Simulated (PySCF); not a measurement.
Precursor series Mo OH-CH3. All species are isolated molecules in the gas phase. One relaxed conformer stands for each flexible species; it need not be the lowest. In the def2 sets, heavy atoms carry core potentials. Quantity: redistribution energy (mixed species minus the weighted end members). Level 1: PBE-D3(BJ)/def2-TZVP // BP86-D3(BJ)/def2-SVP (PySCF). Level 2: TPSSh-D3(BJ)/def2-TZVP // BP86-D3(BJ)/def2-SVP (PySCF).

| case | level 1 (kcal/mol) | level 2 (kcal/mol) |
|---|---|---|
| 4 of 6 OH replaced by CH3: [Mo(OH)2(CH3)4] | -6.8 | -8.0 |
| 5 of 6 OH replaced by CH3: [Mo(OH)(CH3)5] | -4.8 | -5.5 |
| 3 of 6 OH replaced by CH3: [Mo(OH)3(CH3)3] | -4.7 | -5.5 |
| 1 of 6 OH replaced by CH3: [Mo(OH)5(CH3)] | -3.8 | withheld |
| 2 of 6 OH replaced by CH3: [Mo(OH)4(CH3)2] | -0.3 | -0.9 |

Fit level 2 = a + b·x to the 4 complete rows by least squares, with x = level 1 in kcal/mol. Give a, b and the rms residual, and predict the withheld value.

Means of the 4 rows: x̄ = -4.15, ȳ = -4.975 kcal/mol. Σ(x − x̄)² = 22.57 and Σ(x − x̄)(y − ȳ) = 24.335, so b = 1.078 and a = ȳ − b·x̄ = -0.50 kcal/mol. The rms residual is 0.13 kcal/mol. At x = -3.8 the line gives -4.6 kcal/mol. The run for 1 of 6 OH replaced by CH3: [Mo(OH)5(CH3)] gave -4.1 kcal/mol, so the line is off by 0.5 kcal/mol, more than twice the rms residual.

Codes: PySCF.
